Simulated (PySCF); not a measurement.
Someone meant to run LC-WPBE/6-31G, TDA (PySCF) on FNa, charge -1, doublet, at the geometry of the source list (a state made from the parent by changing its charge; the spin is typed, not shown lowest).

PySCF was given this input:
```python
from pyscf import gto, scf, dft, tdscf

mol = gto.M(
    atom='''
Na   -0.44770000   -0.40690000   -0.63410000
F     0.44770000    0.40690000    0.63410000
''',
    basis='sto-3g',
    charge=-1,
    spin=1,
    verbose=4,
)

mf = dft.UKS(mol)
mf.xc = 'lc_wpbe'
mf.kernel()
td = mf.TDA()
td.nstates = 5
td.kernel()
td.analyze()
```

The log (banner, timings and long lists left out):

```
PySCF version 2.14.0

[INPUT] verbose = 4
[INPUT] num. atoms = 2
[INPUT] num. electrons = 21
[INPUT] charge = -1
[INPUT] spin (= nelec alpha-beta = 2S) = 1
[INPUT] symmetry False subgroup None
[INPUT] Mole.unit = angstrom
[INPUT] Symbol           X                Y                Z      unit          X                Y                Z       unit  Magmom
[...]
nuclear repulsion = 29.8883189617694
number of shells = 8
number of NR pGTOs = 42
number of NR cGTOs = 14
basis = sto-3g
ecp = {}

******** <class 'pyscf.dft.uks.UKS'> ********
method = UKS
initial guess = minao
damping factor = 0
level_shift factor = 0
DIIS = <class 'pyscf.scf.diis.CDIIS'>
diis_start_cycle = 1
diis_space = 8
diis_damp = 0
SCF conv_tol = 1e-09
SCF conv_tol_grad = None
SCF max_cycles = 50
direct_scf = True
direct_scf_tol = 1e-13
number electrons alpha = 11  beta = 10
XC library pyscf.dft.libxc version 7.1.2
    S. Lehtola, C. Steigemann, M. J. T. Oliveira, and M. A. L. Marques,  SoftwareX 7, 1–5 (2018)
XC functionals = lc_wpbe
    O. A. Vydrov and G. E. Scuseria,  J. Chem. Phys. 125, 234109 (2006)
radial grids:
    Treutler-Ahlrichs [JCP 102, 346 (1995); DOI:10.1063/1.469408] (M4) radial grids

becke partition: Becke, JCP 88, 2547 (1988); DOI:10.1063/1.454033
pruning grids: <function nwchem_prune>
grids dens level: 3
symmetrized grids: False
atomic radii adjust function: <function treutler_atomic_radii_adjust>
small_rho_cutoff = 0
Set gradient conv threshold to 3.16228e-05
tot grids = 32368
init E= -258.066228631291

cycle= 1 E= -257.947545194214  delta_E= 0.119  |g|= 0.247  |ddm|= 1.59
cycle= 2 E= -258.023248485168  delta_E= -0.0757  |g|= 0.0618  |ddm|= 0.721
cycle= 3 E= -258.026026585535  delta_E= -0.00278  |g|= 0.0228  |ddm|= 0.113
cycle= 4 E= -258.026378963089  delta_E= -0.000352  |g|= 0.0061  |ddm|= 0.0389
cycle= 5 E= -258.026433449118  delta_E= -5.45e-05  |g|= 0.000572  |ddm|= 0.0255
cycle= 6 E= -258.026434130442  delta_E= -6.81e-07  |g|= 0.00013  |ddm|= 0.00182
cycle= 7 E= -258.026434159212  delta_E= -2.88e-08  |g|= 3.52e-05  |ddm|= 0.000399
cycle= 8 E= -258.026434162191  delta_E= -2.98e-09  |g|= 4.81e-06  |ddm|= 0.000169
cycle= 9 E= -258.026434162242  delta_E= -5.02e-11  |g|= 4.32e-07  |ddm|= 2.24e-05
Extra cycle  E= -258.026434162242  delta_E= -1.71e-13  |g|= 1.54e-07  |ddm|= 1.02e-06
converged SCF energy = -258.026434162242  <S^2> = 0.75089332  2S+1 = 2.0008931

******** <class 'pyscf.tdscf.uks.TDA'> for <class 'pyscf.dft.uks.UKS'> ********
nstates = 5
deg_eia_thresh = 1.000e-03
wfnsym = None
conv_tol = 1e-05
eigh lindep = 1e-12
eigh level_shift = 0
eigh max_cycle = 100

Excitation energies (eV)
[7.43468479 7.43469132 7.99613406 7.99621068 8.90508015]

** Excitation energies and oscillator strengths **
Excited State   1:      7.43468 eV    166.76 nm  f=0.1396
      11a ->   12a      0.71909
      11a ->   13a     -0.61371
       9b ->   11b      0.18532
      10b ->   11b      0.25597
Excited State   2:      7.43469 eV    166.76 nm  f=0.1396
      11a ->   12a     -0.61373
      11a ->   13a     -0.71908
       9b ->   11b     -0.25593
      10b ->   11b      0.18536
Excited State   3:      7.99613 eV    155.06 nm  f=0.0326
      11a ->   13a     -0.30802
      10b ->   11b     -0.94223
Excited State   4:      7.99621 eV    155.05 nm  f=0.0326
      11a ->   12a      0.30797
       9b ->   11b     -0.94225
Excited State   5:      8.90508 eV    139.23 nm  f=0.0371
       9a ->   12a      0.11743
      10a ->   13a     -0.11744
      11a ->   14a      0.11104
       8b ->   11b     -0.96931

** Transition electric dipole moments (AU) **
state          X           Y           Z        Dip. S.      Osc.
  1         0.7476     -0.3245     -0.3196      0.7663      0.1396
  2        -0.0864     -0.7042      0.5129      0.7663      0.1396
  3         0.2607     -0.3135      0.0172      0.1666      0.0326
  4         0.2348      0.1798     -0.2812      0.1665      0.0326
  5        -0.2105     -0.1914     -0.2982      0.1699      0.0371

** Transition velocity dipole moments (imaginary part, AU) **
state          X           Y           Z        Dip. S.      Osc.
  1         0.1924     -0.0835     -0.0823      0.0508      0.1239
  2        -0.0222     -0.1812      0.1320      0.0508      0.1239
  3         0.0588     -0.0707      0.0039      0.0085      0.0192
  4         0.0529      0.0405     -0.0634      0.0085      0.0192
  5        -0.0743     -0.0676     -0.1053      0.0212      0.0431

** Transition magnetic dipole moments (imaginary part, AU) **
state          X           Y           Z
  1         0.0844      0.6883     -0.5013
  2         0.7307     -0.3172     -0.3124
  3         0.1777      0.1361     -0.2128
  4        -0.1973      0.2373     -0.0130
  5         0.0000      0.0000     -0.0000
```

Task: Diagnose this run.

Result: A minimal basis was used for excited states. The run ends without an error and gives excitation energies of 7.43, 7.43, 8.00, 8.00, 8.91 eV, where the intended input gives 1.58, 1.58, 2.83, 4.28, 4.53 eV. These are not converged either: 6-31G has no diffuse functions, and with the anion's HOMO at only -0.014 hartree all five states lie above the electron detachment threshold, so their energies depend on the basis. Mend: 6-31G.
```diff
 ''',
-    basis='sto-3g',
+    basis='6-31g',
     charge=-1,
```
